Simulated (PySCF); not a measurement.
## Shieldings and the share of exact exchange

Molecule: `C=[CH][GeH2][O]C`, C3H8GeO.

Structure with atom numbers: `[CH2:1]=[CH:2][GeH2:3][O:4][CH3:5]` (H(Xn): hydrogen on atom n). Ha(C1) is cis to Ge3; Hb(C1) is trans to Ge3.

GIAO shieldings (ppm, equivalent atoms averaged) in PySCF 2.14 on the PBE0-D3(BJ)/def2-SVP geometry, basis pcSseg-1, gas phase, non-relativistic:

| functional | exact exchange (%) | σ(C5) | σ(Ge3) | σ(O4) |
| --- | --- | --- | --- | --- |
| BLYP | 0 | 117.3 | 1258.1 | 302.5 |
| BP86 | 0 | 122.1 | 1266.2 | 308.9 |
| PBE | 0 | 122.8 | 1273.1 | 309.2 |
| B3LYP | 20 | 123.2 | 1311.7 | 320.8 |
| PBE0 | 25 | 129.3 | 1340.7 | 330.1 |
| BHandHLYP | 50 | 130.6 | 1393.6 | 342.1 |
| HF | 100 | 141.7 | 1526.2 | 368.4 |

Problem. Fit each shielding as a line in the percentage of exact exchange.

Solution. σ(C5) = 120.9 + 0.21 x (rms 2.1 ppm); σ(Ge3) = 1266.1 + 2.60 x (rms 6.0 ppm); σ(O4) = 308.6 + 0.62 x (rms 3.5 ppm). The functionals also differ in their semilocal parts, which the line can't hold; Hartree–Fock has no correlation at all.

Problem. What does the line predict for mPW1PW91 (25 %), and what does the run give?

Solution. σ(C5): 126.2 predicted, 128.4 computed; σ(Ge3): 1331.1 predicted, 1335.6 computed; σ(O4): 324.1 predicted, 328.9 computed ppm.

Time and hardware: 8 timed runs behind this (inputs of 13 atoms) took 11 to 31 s of wall time each (median 21 s), on one thread of Arm Neoverse N1. Of these: HF/pcSseg-1 NMR shielding, 11 s; BHandHLYP/pcSseg-1 NMR shielding, 21 s; BLYP/pcSseg-1 NMR shielding, 31 s; PBE/pcSseg-1 NMR shielding, 31 s. The times give a sense of scale, and aren't a controlled comparison. The hosts were shared with other jobs, which can slow a run.
